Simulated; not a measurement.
Reactions of CH6AlBO (`[BH2][AlH][O]C`).

Isolated molecules relaxed with PBE0-D4/def2-TZVP; ΔE leaves out vibrations. CCSD(T)/CBS is the MP2 limit (def2-TZVPP, def2-QZVPP) plus CCSD(T) − MP2 in def2-TZVPP, frozen cores. This one scheme is used for every species. DFT in def2-TZVPP. def2 core potentials past Kr. For Br, In, Sb, Se outer-core shells are correlated without core-valence functions, which leaves a few kJ/mol of doubt a bond. Scalar relativity is left out up to krypton. One conformer a species, not always the lowest. Close contacts that the SMILES don't draw, and that count in the energies: Cl···B 2.33 Å in `B[Si](O)([SiH3])Cl`.

```tsv
reaction	CCSD/CBS(def2) (kJ/mol)	ωB97M-V (kJ/mol)	PBE-D4 (kJ/mol)	HF/CBS(def2) (kJ/mol)	CCSD(T)/CBS(def2) (kJ/mol)
`[BH2][AlH][O]C` + `BCOC` → `[BH2][AlH][CH2]OC` + `BOC`	22	9	-21	60	12
`[BH2][AlH][O]C` + `O[Si]([SiH3])(Cl)Br` → `B[Si](O)([SiH3])Cl` + `C[O][AlH][Br]`	-63	-72	-84	-44	-68
`[BH2][AlH][O]C` + `BNC(=C)C` → `B[NH][AlH][O]C` + `BC(=C)C`	-161	-164	-150	-155	-164
`[BH2][AlH][O]C` + `[Cl][InH][Cl]` → `[CH3][In]([Cl])[Cl]` + `[BH2][AlH][OH]`	-101	-93	-93	-78	-103
`[BH2][AlH][O]C` + `BO` → `BOB` + `C[O][AlH2]`	-143	-146	-130	-161	-142
`[BH2][AlH][O]C` + `[SiH3][SbH][SiH3]` → `[BH2][AlH][SiH3]` + `C[O][SbH][SiH3]`	182	184	162	186	180
`[BH2][AlH][O]C` + `CB(C)F` → `BB(C)C` + `C[O][AlH][F]`	-60	-55	-55	-52	-60
`[BH2][AlH][O]C` + `N=C(F)S` → `B/N=C(/F)S` + `C[O][AlH2]`	-142	-154	-156	-141	-144
`[BH2][AlH][O]C` + `C[SiH2]O[SiH2]N` → `[BH2][AlH][O][SiH2]C` + `CO[SiH2]N`	-10	-9	-7	-11	-10
`[BH2][AlH][O]C` + `CC(=O)[SeH]` → `C[Se]C(C)=O` + `[BH2][AlH][OH]`	-61	-58	-58	-43	-63
```

Largest T1 diagnostic: 0.015, for `B/N=C(/F)S`.

Wall-clock times of runs on species here (4 to 14 atoms): PBE-D4/def2-TZVPP single point (29 runs), 0.75 to 11 s each; wB97M-V/def2-TZVPP single point (29 runs), 2.7 to 27 s each; MP2/def2-QZVPP single point (26 runs), 4.7 to 58 s each; PBE0-D4/def2-TZVP vibrational analysis (22 runs), 13 s to 4.7 min each. They ran on 2 to 4 threads of various AMD EPYC, Arm Neoverse and Intel Xeon processors (where recorded). Some hosts were shared with other jobs. The program was a development build.
